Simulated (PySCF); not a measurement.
Ga2(mu-F)2(F)4 (F6Ga2), SMILES [F][Ga]([F])[F].[F][Ga]([F])[F] (of the two monomers; the molecule is their bridged dimer), neutral, multiplicity 1. Atoms are numbered in the order given.

```xyz
8

Ga     0.0000     0.0000     1.4740
Ga     0.0000     0.0000    -1.4740
F     -1.2246     0.0000     0.0000
F      0.0000    -1.5481     2.2489
F      0.0000     1.5481     2.2489
F      1.2246     0.0000     0.0000
F      0.0000    -1.5481    -2.2489
F      0.0000     1.5481    -2.2489
```
Charge 0, spin multiplicity 1.

Geometry optimised at B3LYP-D3(BJ)/def2-SVP. The isomer is the one that the SMILES or the coordinates give; other isomers of the formula were not compared.

Level of theory: PBE/def2-TZVP in PySCF.

ESP charges are fitted to the potential on shells at 1.4 to 2.0 van der Waals radii. Atomic charges (e):

```
atom  ESP fit    Mulliken    IAO  meta-Löwdin
----  -------  ----------  -----  -----------
Ga1      1.07  (withheld)   1.38         1.29
Ga2      1.07  (withheld)   1.38         1.29
F3      -0.33  (withheld)  -0.43        -0.41
F4      -0.37  (withheld)  -0.47        -0.44
F5      -0.37  (withheld)  -0.47        -0.44
F6      -0.33  (withheld)  -0.43        -0.41
F7      -0.37  (withheld)  -0.47        -0.44
F8      -0.37  (withheld)  -0.47        -0.44
```

Problem. Fill in the missing entries. (An estimate is asked for; the answer gives what the named calculation found.)

Solution. 
- Ga1, Mulliken: 0.84
- Ga2, Mulliken: 0.84
- F3, Mulliken: -0.26
- F4, Mulliken: -0.29
- F5, Mulliken: -0.29
- F6, Mulliken: -0.26
- F7, Mulliken: -0.29
- F8, Mulliken: -0.29
